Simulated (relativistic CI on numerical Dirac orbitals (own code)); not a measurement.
## What each ingredient does to the levels of Cf40+

Base calculation: Dirac-Coulomb-Breit CI, KLI orbitals optimised for each configuration, model QED, unscaled Slater integrals.

Configuration list (outside the closed core [Ar] 3d10): 4s2 4p6 4d10 4f12, 4s2 4p6 4d9 4f13, 4s2 4p6 4d10 4f11 5s, 4s2 4p6 4d8 4f14, 4s2 4p6 4d10 4f10 5s2, 4s2 4p6 4d10 4f11 5p, 4s2 4p5 4d10 4f13, 4s2 4p6 4d10 4f10 5s 5p, 4s2 4p6 4d10 4f11 5d, 4s2 4p6 4d10 4f10 5p2, 4s2 4p6 4d10 4f10 5s 5d, 4s2 4p6 4d9 4f12 5s, 4s2 4p6 4d9 4f11 5s2, 4s 4p6 4d10 4f13, 4s2 4p4 4d10 4f14, 4s2 4p6 4d10 4f11 5f, 4s2 4p6 4d8 4f13 5s, 4s2 4p6 4d9 4f12 5p, 4s2 4p6 4d10 4f11 6s, 4s2 4p5 4d9 4f14, 4s2 4p6 4d10 4f11 5g, 4s2 4p6 4d10 4f11 6p, 4s2 4p6 4d8 4f13 5d, 4s2 4p6 4d10 4f11 6d, 4s2 4p5 4d10 4f12 5s, 4p6 4d10 4f14, 4s2 4p6 4d10 4f11 7s, 4s 4p6 4d9 4f14, 4s2 4p4 4d10 4f13 5s, 4s 4p6 4d10 4f12 5s, 4s 4p5 4d10 4f14, 4s 4p5 4d10 4f13 5s, 4p6 4d10 4f13 5s, 4s 4p6 4d10 4f12 6s. Levels of other configurations are missing.

Variants: (1) valence Slater integrals scaled by 0.9; (2) QED terms removed; (3) only the first configuration. Shifts of the energy above 4s2 4p6 4d10 4f12 3H_6, in cm⁻¹, for the lowest level and the first level of each name with at least 55 % of one term (blank where a level changes its place among those of its configuration and J or its character, or is not in the variant):

```csv
Level,Base,Δ(1),Δ(2),Δ(3)
4s2 4p6 4d10 4f12 3H_6,0,0,0,0
4s2 4p6 4d10 4f12 3F_4,13689,-1340,+12,+1695
4s2 4p6 4d10 4f12 3H_5,133879,+452,-482,-112
4s2 4p6 4d10 4f12 3P_0,146655,-12786,-29,+7365
4s2 4p6 4d10 4f12 3F_3,155317,-1411,-482,+1342
4s2 4p6 4d10 4f12 3P_2,201265,-5692,-489,+2834
4s2 4p6 4d10 4f12 1I_6,215579,-8189,-472,+123
4s2 4p6 4d10 4f12 3P_1,232971,-8789,-483,+3922
4s2 4p6 4d10 4f12 3H_4,282034,-254,-973,+501
4s2 4p6 4d10 4f12 1S_0,438429,-15805,-938,+9616
4s2 4p6 4d10 4f11 5s 5I°_8,2162549,+6861,-12026,
4s2 4p6 4d10 4f11 5s 3I°_7,2181441,+4926,-11982,
4s2 4p6 4d10 4f11 5s 3D°_3,2276811,-3132,-12024,
4s2 4p6 4d10 4f11 5s 5I°_7,2298403,+7065,-12480,
```

At this charge energies of transitions that change n are usually good to better than 1 %, and those within a shell (Δn = 0) to a few per cent. Terms inside the open d or f shell come out 10 to 20 % too wide with unscaled integrals.

Ionisation energy from the two ground configurations alone: base 1882.96 eV; valence Slater integrals scaled by 0.9 1883.58 eV. The NIST ASD value (theoretical) is 1790 eV. The gap of more than 2 % comes from missing correlation, or from a tabulated value that is itself an estimate.

LS names give the leading component of a level, which can be under half, so a name can repeat, a term be missing and a line seem to break the LS rules.

Timing: 4 timed runs behind this took 0.12 to 29 s of wall time each, on one thread (processor not recorded).
